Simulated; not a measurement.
Harmonic frequencies (cm⁻¹) at PBE0-D4/def2-TZVP from the program: 32, 185, 292, 322, 390, 411, 501, 527, 546, 580, 613, 704, 706, 724, 952, 1009, 1065, 1419, 1921, 1928, 2202, 2210, 3101, 3173.

(1) Which molecule is it?
A. `CC1=CN1`
B. `[CH2]1[Se][SiH2][SnH2]1`
C. `[GaH2][N]1BC1`
D. `NC#C[SiH3]`

Results:

(1) B.

Wall times of runs on species here: PBE0-D4/def2-TZVP vibrational analysis (4 runs), 2 to 4.6 min each. They ran on 2 to 4 threads of various Arm Neoverse and Intel Xeon processors. Shared hosts; development build.
